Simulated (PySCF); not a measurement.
Isomers of C3H7N. Gas-phase values, no solvent. One relaxed conformer stands for each flexible species; it need not be the lowest. Strings in code marks are SMILES.

The S1 excitation (TDA) from two functionals at the same geometries (PBE0-D4/def2-TZVP), both in PySCF: PBE-D3(BJ)/def2-TZVP and B3LYP-D3(BJ)/def2-TZVP. B3LYP has the VWN-RPA correlation part, as in Gaussian. Excitations are Tamm–Dancoff values on a coarser integration grid. The basis has no diffuse functions, so Rydberg states are missing or too high.

```json
[
 {"species": "`N(CC)=C` (C–N–C–C torsion 122°)", "B3LYP-D3(BJ)/def2-TZVP (eV)": "5.00"},
 {"species": "`N(/C)=C/C`", "B3LYP-D3(BJ)/def2-TZVP (eV)": "4.95"},
 {"species": "`C=CNC` (C–C–N–C torsion 152°)", "B3LYP-D3(BJ)/def2-TZVP (eV)": "5.53"},
 {"species": "`C(/C)=C\\N`", "B3LYP-D3(BJ)/def2-TZVP (eV)": "5.36"}
]
```

Question: What does PBE-D3(BJ)/def2-TZVP give for each?

Answer: 
- `N(CC)=C` (C–N–C–C torsion 122°): 4.83
- `N(/C)=C/C`: 4.76
- `C=CNC` (C–C–N–C torsion 152°): 5.21
- `C(/C)=C\N`: 5.09
Over these rows, drawn at random from the members with no instability flagged (it was tested for open shells, ions and some series alone), PBE minus B3LYP-D3(BJ): mean -0.23 eV, from -0.32 eV to -0.17 eV.
